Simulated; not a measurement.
Results of a calculation; reference values are marked as such.
Problem. The mean radii <r> (bohr) of the occupied orbitals of an atom or ion are listed with their occupations. Level of theory: Dirac Kohn-Sham, BLYP, spin-unpolarised, spherical densities, finite nucleus; Fermi nuclear charge, rms radius of each element as measured or else 0.836 A^(1/3) + 0.57 fm (a radial shooting solver on a logarithmic mesh with Libxc functionals).

orbital  occ.      <r>
1s1/2       2  0.01281
2s1/2       2  0.05290
2p1/2       2  0.04254
2p3/2       4  0.05333
3s1/2       2   0.1380
3p1/2       2   0.1292
3p3/2       4   0.1486
3d3/2       4   0.1278
3d5/2       6   0.1334
4s1/2       2   0.2987
4p1/2       2   0.2961
4p3/2       4   0.3337
4d3/2       4   0.3287
4d5/2       6   0.3397
4f5/2       6   0.3250
4f7/2       8   0.3304
5s1/2       2   0.6141
5p1/2       2   0.6352
5p3/2       4   0.7150
5d3/2       4   0.7900
5d5/2       6   0.8178
6s1/2       2    1.345
6p1/2       2    1.491
6p3/2       4    1.725
5f5/2       6    1.194
5f7/2       1    1.227

Name the element and its charge. Open shells, if any, fill j = l - 1/2 first.

Solution. Z = 96, curium, charge +3: Cm3+ in [Rn] 5f7. The 1s radius gives Z: for a bare nucleus <r> = (2 gamma + 1)/(2Z) with gamma = sqrt(1 - (Z/c)^2), 0.01264 bohr for Z = 96, and screening makes it slightly larger (0.01281 here). The occupations add up to 93, and the charge is Z minus that.

Run time: the calculation behind this took 0.26 s on one thread of Arm Neoverse N1. The host was shared with other jobs.
